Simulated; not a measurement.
Relaxation of C2H5FOSi (10 atoms, charge 0, multiplicity 1), to a largest force component of 0.02 eV/Å in at most 50 steps.

Level of theory: RKS PBE-D4/def2-SVP.

```xyz
10
Properties=species:S:1:pos:R:3:forces:R:3
F -2.607 0.849 0.387 -2.17 -0.36 -0.87
C -1.473 1.137 0.959 -0.72 0.59 0.51
C -0.378 0.551 0.544 2.83 0.66 1.26
O -0.250 -0.336 -0.483 -5.39 0.50 1.10
Si 1.096 -1.075 -0.978 10.13 -0.90 -1.35
H -1.569 1.869 1.763 0.39 0.20 0.28
H 0.629 0.760 1.043 -0.94 -0.33 -0.84
H 0.881 -1.972 -2.102 -1.46 -1.24 -0.26
H 1.682 -1.809 0.219 -0.79 -0.55 -0.05
H -0.716 -0.531 -1.334 -1.88 1.43 0.22
```

**Question.** Where does it end, and by what steps?

**Answer.** The run converged. The force dipped under the threshold on the way, but the program's further checks kept it going. After 23 steps the energy has fallen by 3.216 eV; H9 moved furthest, 1.34 Å. The start is strongly strained (largest force component 10 eV/Å).

```tsv
step	energy less start (eV)	largest force component (eV/Å)	accepted
0	0.0000	10.130	yes
1	-1.6954	6.329	yes
2	-2.6900	2.108	yes
3	-2.9727	1.267	yes
4	-3.1076	0.748	yes
5	-3.1412	0.322	yes
6	-3.1532	0.135	yes
7	-3.1767	0.112	yes
8	-3.1718	0.483	no
9	-3.1820	0.206	yes
10	-3.1889	0.154	yes
11	-3.1951	0.111	yes
12	-3.2007	0.206	yes
13	-3.2036	0.303	yes
14	-3.2077	0.267	yes
15	-3.2137	0.076	yes
16	-3.2141	0.080	yes
17	-3.2147	0.033	yes
18	-3.2152	0.015	yes
19	-3.2155	0.024	yes
20	-3.2156	0.036	yes
21	-3.2157	0.023	yes
22	-3.2157	0.012	no
23	-3.2157	0.013	yes
```

```xyz
10
Properties=species:S:1:pos:R:3
F -2.548 0.496 0.173
C -1.502 1.200 0.663
C -0.285 0.638 0.696
O -0.063 -0.655 0.260
Si 1.677 -1.118 -0.846
H -1.743 2.213 1.014
H 0.623 1.136 1.059
H 0.840 -0.858 -2.127
H 1.188 -2.583 -0.758
H -0.891 -1.024 -0.117
```

Whether the end is a true minimum wasn't checked by a vibrational analysis.

The run took 40 s on 2 threads of Arm Neoverse V2, with other jobs on the host, peak memory 0.14 GiB.
